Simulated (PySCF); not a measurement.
How methods differ on the ionisation energy of Am⁹²⁺

Am⁹²⁺ [He] 2s1 (2S) → Am⁹³⁺ 1s2 (1S), as a difference of total energies. Calculation: PySCF 2.14, in an even-tempered Gaussian basis (18 s from 86 bohr⁻², ratio 2.2; 8 p from 130 bohr⁻², ratio 2.4; 5 d from 390 bohr⁻², ratio 2.4; 5 f from 580 bohr⁻², ratio 2.4; 4 g from 870 bohr⁻², ratio 2.4); the spin-free X2C one-electron Hamiltonian (Gaussian nucleus). Correlated levels: nothing frozen; virtual orbitals above 40 to 60 times the deepest correlated orbital energy dropped. The calculations carry no spin-orbit coupling.

```json
{"method": "UHF", "ionisation energy (eV)": "35615.0", "difference from reference (eV)": "+65.6"}
{"method": "LDA", "ionisation energy (eV)": "35594.0", "difference from reference (eV)": "+44.6"}
{"method": "PBE", "ionisation energy (eV)": "35629.4", "difference from reference (eV)": "+80.0"}
{"method": "PBE0", "ionisation energy (eV)": "35625.9", "difference from reference (eV)": "+76.5"}
{"method": "r2SCAN", "ionisation energy (eV)": "35611.6", "difference from reference (eV)": "+62.2"}
{"method": "M06-2X", "ionisation energy (eV)": "35631.2", "difference from reference (eV)": "+81.8"}
{"method": "B97-3", "ionisation energy (eV)": "35619.5", "difference from reference (eV)": "+70.1"}
{"method": "MP2 (all electrons)", "ionisation energy (eV)": "35615.4", "difference from reference (eV)": "+66.0"}
{"method": "SCS-MP2 (all electrons)", "ionisation energy (eV)": "35615.4", "difference from reference (eV)": "+66.0"}
```

Reference: 35549.4 ± 0.7 eV (theoretical estimate listed by NIST; NIST Atomic Spectra Database, ionization energies).

For this ion Breit and QED terms and the two-electron picture change, all absent here, outweigh the differences among the correlated methods.
